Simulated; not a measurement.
Results of a calculation; reference values are marked as such.
Problem. Ionisation of neutral curium, [Rn] 5f7 6d1 7s2, to Cm+, [Rn] 5f7 7s2, under several functionals. Scalar-relativistic Kohn-Sham, spin-unpolarised, spherical densities, point nucleus; a radial shooting solver on a logarithmic mesh with Libxc functionals. The NIST Atomic Spectra Database gives 5.992 eV (measured). Rank these functionals by the error of their Delta-SCF ionisation energy: revPBE; exchange-only LDA; HCTH/407; LDA (Slater exchange, VWN5 correlation); PW91; PBEsol.

Solution. From best to worst: LDA (Slater exchange, VWN5 correlation) 5.416 eV (-0.576); HCTH/407 5.269 eV (-0.723); PW91 5.257 eV (-0.735); PBEsol 5.241 eV (-0.751); revPBE 5.138 eV (-0.855); exchange-only LDA 4.362 eV (-1.631). Spin polarisation and multiplet splitting are left out, so open shells lie too high by an amount that depends on their filling. Spin-orbit splitting is averaged out at the scalar-relativistic level.

Beside tabulated values, note that spin-unpolarised runs miss the spin-polarisation part of the exchange energy of open shells, and scalar-relativistic runs lack spin-orbit coupling.

Cost: 12 timed runs behind this needed 0.21 to 0.24 s of wall time each (median 0.23 s), on one thread (processor not recorded).
